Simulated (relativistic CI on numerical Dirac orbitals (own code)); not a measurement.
**Level scheme of Lr⁸⁵⁺**

Method of calculation: Dirac-Coulomb-Breit CI, orbitals from a KLI potential per configuration, model QED (radiative potential, 1s self-energy scaled to tabulated hydrogen-like ionisation energies), unscaled Slater integrals (own radial code, finite nucleus).

Configurations in the expansion (outside the closed core [Ne]): 3s2 3p6, 3s2 3p5 3d, 3s 3p6 3d, 3s2 3p5 4s, 3s2 3p5 4p, 3s2 3p5 4d, 3s2 3p5 4f, 3s 3p6 4s, 3p6 3d2, 3p5 3d3, 3p5 3d2 4s, 3p5 3d2 4p, 3p5 3d2 4d, 3p5 3d2 4f, 3p6 3d 4s, 3p5 3d 4s2, 3p5 3d 4s 4p, 3p5 3d 4s 4d, 3p5 3d 4s 4f. Double excitations out of closed p, d and f shells are left out; levels of such configurations are missing from the list, as are those of other unlisted configurations, and high levels can miss mixing partners.

```tsv
No.	Configuration	Term	J	E (eV)	%	Landé g
1	3s2 3p6	1S	0	0.00	100	
2	3s2 3p5 3d	3P°	0	367.93	100	
3	3s2 3p5 3d	3P°	1	387.29	59	1.085
4	3s2 3p5 3d	3F°	3	388.91	54	1.040
5	3s2 3p5 3d	3D°	2	396.48	53	1.042
6	3s2 3p5 3d	3F°	4	738.70	100	1.223
7	3s2 3p5 3d	1D°	2	748.14	47	1.184
8	3s2 3p5 3d	3D°	3	764.61	71	1.211
9	3s2 3p5 3d	1P°	1	809.50	59	1.027
10	3s2 3p5 3d	3F°	2	2212.36	74	0.736
11	3s2 3p5 3d	3D°	1	2271.45	48	0.810
12	3s2 3p5 3d	3P°	2	2577.15	47	1.262
13	3s2 3p5 3d	3F°	3	2584.48	44	1.083
14	3s 3p6 3d	3D	1	2592.84	100	0.474
15	3s 3p6 3d	3D	2	2604.63	64	1.076
16	3s 3p6 3d	3D	3	2953.13	100	1.305
17	3s 3p6 3d	1D	2	2976.10	64	1.036
18	3s2 3p5 4s	3P°	2	4919.05	100	1.474
19	3s2 3p5 4s	1P°	1	4925.55	66	1.137
20	3s2 3p5 4p	3P	1	5063.91	50	1.478
21	3s2 3p5 4p	3D	2	5065.98	50	1.140
22	3p6 3d2	3F	2	5211.02	69	0.762
23	3p6 3d2	3P	0	5251.44	63	
24	3p6 3d2	3F	3	5565.66	100	1.057
25	3p6 3d2	3P	2	5582.38	50	1.145
26	3p5 3d3(2D)	3D°	2	5585.42	28	1.052
27	3p6 3d2	1G	4	5586.51	77	1.030
28	3p6 3d2	3P	1	5592.02	100	1.477
29	3p5 3d3(2D)	3P°	1	5597.29	25	1.025
30	3p5 3d3(2D)	3F°	3	5600.03	26	1.038
```

Energies count from the lowest computed level; ° marks odd parity. Percentages are summed over parent terms; the parents shown are those of the largest component, closed shells are left out there.

The mean weight of the leading LS term, summed over parents, in these 30 levels is 66 %, and that of the leading jj configuration (from the same eigenvectors) 100 %, so jj coupling describes them better and the LS labels are nominal.

At this charge energies of transitions that change n are usually good to better than 1 %, and those within a shell (Δn = 0) to a few per cent.

LS names give the leading component of a level, which can be under half, so a name can repeat, a term be missing and a line seem to break the LS rules.

Time and hardware: the calculation behind this needed 1.4 s of wall time on one thread of Arm Neoverse V2. The host was shared with other jobs, which can slow a run.
